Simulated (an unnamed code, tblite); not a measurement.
Cost and result up the ladder for In(NHMe2)H3 (C2H10InN) (14 atoms). Charge 0, multiplicity 1. Geometry: PBE-D4/def2-SVP.

Cartesian coordinates in Å:
```
In 1.478 -0.347 1.432
N 0.079 0.122 -0.482
C -0.736 1.324 -0.257
C -0.716 -1.057 -0.852
H 0.761 0.314 -1.228
H -0.077 2.182 -0.024
H -1.398 1.155 0.615
H -1.371 1.577 -1.137
H -1.350 -0.876 -1.750
H -0.043 -1.913 -1.048
H -1.377 -1.329 -0.006
H 2.261 1.224 1.491
H 2.337 -1.701 0.713
H 0.151 -0.676 2.535
```

The unnamed code on 4 threads of Arm Neoverse V1 on a shared host; xTB runs through tblite. Times are rough, summed over both states, and most runs start from the orbitals of an earlier one. PBE0-D4/def2-TZVP serves as the yardstick here, not as an exact answer. The other state is a triplet.

In the def2 sets In takes a core potential; there is no spin–orbit coupling. The xTB rows come from tblite.

Run but left out: PBE-D4/def2-TZVP (triplet: an occupied level 0.12 eV above an empty one).

xTB has no spin-polarisation term.

```
                          level  functions  vertical triplet (eV)  difference from PBE0-D4/def2-TZVP (eV)
                       GFN2-xTB         31                   6.14                                    0.54
            r2SCAN-D4/def2-TZVP        203                   5.47                                   -0.13
                       GFN1-xTB         41                   7.24                                    1.64
PBE0-D4/def2-TZVP (with forces)        203                   5.60                                    0.00
```

Problem. Estimate how long each takes.

Solution. PBE0-D4/def2-TZVP (with forces) 22 s; r2SCAN-D4/def2-TZVP 29 s. On shared hardware such times vary by a factor of up to 3.

Wall-clock times with 14 atoms in the input: PBE0-D4/def2-TZVP single point in the unnamed code (2 runs), 4.5 to 18 s each on 4 threads; r2SCAN-D4/def2-TZVP single point in the unnamed code (2 runs), 4.6 to 24 s each on 4 threads. They ran on Arm Neoverse V1. Each time covers all that its run computed. The machines were shared, and the unnamed code was a development build.
